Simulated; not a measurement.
SiEt2H2 (C₄H₁₂Si). Charge 0, multiplicity 1. Geometry r2SCAN-D4/def2-SVP.

```xyz
17

C    -0.240   -1.651   -0.043
C     0.502   -2.691   -0.888
C    -0.635    1.344    0.759
C    -0.196    2.804    0.617
Si    0.368    0.122   -0.276
H    -1.322   -1.674   -0.271
H    -0.158   -1.901    1.031
H     0.118   -3.709   -0.715
H     0.402   -2.482   -1.966
H     1.581   -2.704   -0.659
H    -0.574    1.026    1.817
H    -1.699    1.234    0.478
H    -0.810    3.479    1.236
H     0.853    2.943    0.924
H    -0.278    3.151   -0.426
H     0.271    0.498   -1.725
H     1.816    0.210    0.107
```

Another isomer (singlet) lies 1.12 eV lower at PBE0-D4/def2-TZVP; other spin states weren't run for this one.

(1) Estimate the orbital energies around the gap (eV) with HF/STO-3G, PBE-D4/def2-SVP, PBE-D4/def2-TZVP, PBE0-D4/def2-SVP, CAM-B3LYP-D4/def2-TZVP.

Results:

(1) 
```
orbital  HF/STO-3G  PBE-D4/def2-SVP  PBE-D4/def2-TZVP  PBE0-D4/def2-SVP  CAM-B3LYP-D4/def2-TZVP
 HOMO−9     -15.24           -10.52            -10.60            -12.19                  -13.76
 HOMO−8     -14.80           -10.22            -10.28            -11.86                  -13.40
 HOMO−7     -13.94            -9.58             -9.64            -11.15                  -12.66
 HOMO−6     -13.08            -9.17             -9.22            -10.70                  -12.17
 HOMO−5     -12.56            -8.74             -8.78            -10.22                  -11.65
 HOMO−4     -12.55            -8.46             -8.53             -9.96                  -11.46
 HOMO−3     -12.12            -8.10             -8.18             -9.57                  -11.06
 HOMO−2     -10.66            -7.48             -7.55             -8.85                  -10.34
 HOMO−1     -10.09            -7.12             -7.18             -8.46                   -9.88
   HOMO      -9.57            -6.75             -6.78             -8.06                   -9.42
   LUMO      13.26             0.57              0.06              1.41                    1.71
 LUMO+1      14.35             0.83              0.24              1.66                    1.81
 LUMO+2      14.49             1.41              0.90              2.29                    2.51
 LUMO+3      14.90             1.69              1.36              2.60                    3.06
 LUMO+4      17.37             2.02              1.46              2.91                    3.07
 LUMO+5      17.72             2.29              1.59              3.21                    3.56
```

Run times: 5 timed runs behind this (inputs of 17 atoms) needed 0.15 to 3.4 s of wall time each (median 1.5 s), on 4 threads of Arm Neoverse V2. Of these: PBE-D4/def2-SVP single point, 1.2 s; PBE0-D4/def2-SVP single point, 1.5 s; PBE-D4/def2-TZVP single point, 2.6 s; CAM-B3LYP-D4/def2-TZVP single point, 3.4 s. Launch command: `dft run in.yaml --threads 4 --pin off --events-out ev --progress --plain --max-ram 4787MiB`. Each time covers all that its run computed. The hosts were shared with other jobs. The program was a development build.
